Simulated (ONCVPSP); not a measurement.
# An all-electron radial function and its pseudo partner (Fr)

Columns: radius, all-electron u(r) and pseudo u(r) of the 6s shell (level -29.22 eV) of francium in the configuration [Xe] 4f14 5d10 6s2 6p6 7s0.5 7p0.5; PBE, scalar-relativistic, ONCV scheme, ONCVPSP 4.0.1.

```
r (bohr)  all-electron  pseudo
   0.152       -0.1364  0.0351
   0.305        0.2957  0.0839
   0.458       -0.2388  0.1560
   0.610       -0.4850  0.2536
   0.762       -0.2877  0.3727
   0.915        0.0884  0.5031
   1.068        0.4428  0.6293
   1.220        0.6951  0.7358
   1.372        0.8401  0.8117
   1.525        0.8971  0.8505
   1.678        0.8904  0.8511
   1.830        0.8428  0.8183
   1.982        0.7719  0.7601
   2.135        0.6895  0.6854
   2.288        0.6046  0.6037
   2.440        0.5231  0.5230
   2.592        0.4475  0.4475
   2.745        0.3790  0.3789
   2.898        0.3185  0.3185
   3.050        0.2664  0.2664
   3.202        0.2218  0.2217
   3.355        0.1836  0.1836
   3.508        0.1515  0.1514
   3.660        0.1247  0.1247
   3.812        0.1025  0.1025
   3.965        0.0839  0.0839
```

Question: How many radial nodes do the two functions have?

Answer: The all-electron 6s function has n − l − 1 = 5 (the table is too coarse to show those close to the nucleus); the pseudo-wave has 0, since the states of the same l below it are removed with the core.

Question: At about which radius was the pseudo-wave matched?

Answer: 2.60 bohr. The columns agree to 0.0005 from 2.44 bohr on; several derivatives are matched, so the curves merge somewhat inside the radius.

Question: Where does each function peak?

Answer: Outermost all-electron maximum near 1.52 bohr, pseudo maximum near 1.68 bohr (to the table’s step).

Question: Is the pseudo-wave norm-conserving?

Answer: Yes: the ONCV scheme keeps the norm inside the radius equal to the all-electron one, which fixes the energy derivative of the logarithmic derivative at the level.

The ONCVPSP run behind this took 4.2 s of wall time on one thread (processor not recorded).
